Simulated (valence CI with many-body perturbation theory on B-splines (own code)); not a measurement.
# Ra¹⁷⁺: E2, M1 decay

Calculated by configuration interaction combined with many-body perturbation theory (CI+MBPT): three valence electrons over a frozen Dirac-Fock core [Xe] 4f14, a basis of 9 s, 9 p, 10 d, 8 f, 5 g, 3 h, 1 i functions for each j, with the one-electron correlation potential Σ1 (screened to all orders), the two-electron term Σ2, the three-electron term Σ3, Breit, model QED; selected single and double excitations, second order for the rest (own B-spline code, finite nucleus).

No measured spectrum was set against this ion. As an estimate, terms of the open shell hold to 2 to 4 % of their energy, and close levels can change places. The list stops below the first excitations out of the core. Only levels of the ground parity were solved; by the run's estimate the other parity begins above the list, which can be wrong where configurations are misplaced.

Lines 51 to 64 of 64 in falling wavelength, among levels below 540310 cm⁻¹, chosen from the decays that carry over 1 % of a level's rate. Wavelengths and rates use the calculated energies, so an error of 3000 cm⁻¹ moves a line at 108.3 nm by 3.3 % and its rate by three times that or more. Electric multipoles are in the length gauge, E1 and E2 with the static RPA response of the core. S is in atomic units (e²a₀⁴ for E2 and M2, e²a₀⁶ for E3), for M1 in squared Bohr magnetons. Weak lines are less certain than strong ones. Lines between different terms over intervals too small for the method are left out, as are lines whose strength nearly cancels. The highest levels of a list are the least certain.

Levels are named by their leading jj configuration (3d3/2^4 stands for four electrons in 3d with j = 3/2), which in mixed levels can hold well under half, so a name can repeat and another be missing. Letters in brackets count levels of one name in rising energy.

| λ vac (nm) | Upper | Lower | Type | A (s⁻¹) | S (a.u.) |
| --- | --- | --- | --- | --- | --- |
| 108.3 | (5d3/2 5d5/2^2) J=5/2 [b] | (5d3/2^2 5d5/2) J=5/2 [a] | M1 | 1.68e+02 | 4.77e-02 |
| 107.3 | (5d3/2^2 5d5/2) J=5/2 [b] | (5d3/2^3) J=3/2 | M1 | 3.16e+02 | 8.69e-02 |
| 107.3 | (5d3/2^2 5d5/2) J=5/2 [b] | (5d3/2^3) J=3/2 | E2 | 7.58e+00 | 5.77e-02 |
| 104.6 | (5d3/2 5d5/2^2) J=7/2 [b] | (5d3/2^2 5d5/2) J=5/2 [a] | M1 | 1.71e+02 | 5.78e-02 |
| 96.48 | (5d5/2^3) J=5/2 | (5d3/2 5d5/2^2) J=7/2 [a] | M1 | 1.69e+03 | 3.38e-01 |
| 94.76 | (5d3/2 5d5/2^2) J=3/2 [b] | (5d3/2^2 5d5/2) J=7/2 | E2 | 6.24e+01 | 1.70e-01 |
| 90.81 | (5d3/2 5d5/2^2) J=3/2 [b] | (5d3/2^2 5d5/2) J=3/2 | M1 | 6.40e+02 | 7.11e-02 |
| 85.36 | (5d5/2^3) J=5/2 | (5d3/2^2 5d5/2) J=5/2 [b] | M1 | 3.79e+02 | 5.24e-02 |
| 83.39 | (5d3/2 5d5/2^2) J=3/2 [a] | (5d3/2^3) J=3/2 | M1 | 1.34e+02 | 1.16e-02 |
| 83.11 | (5d3/2 5d5/2^2) J=3/2 [b] | (5d3/2^2 5d5/2) J=5/2 [a] | M1 | 1.20e+03 | 1.02e-01 |
| 77.48 | (5d3/2 5d5/2^2) J=5/2 [a] | (5d3/2^3) J=3/2 | M1 | 9.07e+01 | 9.38e-03 |
| 75.72 | (5d5/2^3) J=3/2 | (5d3/2^2 5d5/2) J=1/2 | M1 | 8.85e+01 | 5.70e-03 |
| 72.46 | (5d3/2 5d5/2^2) J=5/2 [b] | (5d3/2^3) J=3/2 | M1 | 2.48e+01 | 2.10e-03 |
| 71.66 | (5d5/2^3) J=3/2 | (5d3/2^2 5d5/2) J=3/2 | M1 | 8.92e+01 | 4.87e-03 |

The calculation behind this took 92 s of wall time on one thread of Arm Neoverse V1. The host was shared with other jobs, which can slow a run.
